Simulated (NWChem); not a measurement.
System: AlPH6O3; SMILES of its parts P.[OH][Al]([OH])[OH]

```xyz
11

Al     0.0127    -0.6953    -0.1152
O      1.4846    -1.0216     0.7350
H      2.2430    -1.3043     0.2083
O      0.0479    -0.7038    -1.8456
H     -0.7451    -1.0162    -2.2998
O     -1.4854    -1.0522     0.6748
H     -1.4370    -1.5222     1.5170
P     -0.0191     1.8510     0.2173
H      1.0033     2.6338    -0.3631
H      0.0437     2.3748     1.5274
H     -1.1289     2.5925    -0.2445
```
Atoms are numbered in this order, from 1.

Level: B3LYP/6-31G* (spherical d) (NWChem), optimised geometry, unscaled harmonic frequencies. 

| frequency (cm⁻¹) | IR intensity (km/mol) |
|---|---|
| 62 | 2.6 |
| 62 | 2.6 |
| 146 | 1.4 |
| 185 | 10.2 |
| 197 | 35.7 |
| 197 | 35.7 |
| 256 | 30.0 |
| 262 | 1.7 |
| 262 | 1.7 |
| 331 | 401.1 |
| 402 | 4.1 |
| 402 | 4.1 |
| 655 | 32.2 |
| 693 | 18.8 |
| 701 | 223.4 |
| 701 | 223.4 |
| 889 | 127.8 |
| 889 | 127.8 |
| 1042 | 45.8 |
| 1147 | 9.8 |
| 1147 | 9.8 |
| 2483 | 32.9 |
| 2502 | 46.2 |
| 2502 | 46.2 |
| 3825 | 51.6 |
| 3825 | 47.5 |
| 3825 | 28.5 |

```yaml
zero_point_energy: 42.3 kcal/mol
thermal correction to the enthalpy at 298.15 K (with zero-point energy): 49.1 kcal/mol
heat capacity Cv: 32.4 cal/(mol K)
entropy at 298.15 K and 1 atm (symmetry number 3): 93.6 cal/(mol K)
dipole_moment: 2.82 D
```

Rigid rotor and harmonic oscillator; modes under 100 cm⁻¹ make the entropy uncertain.
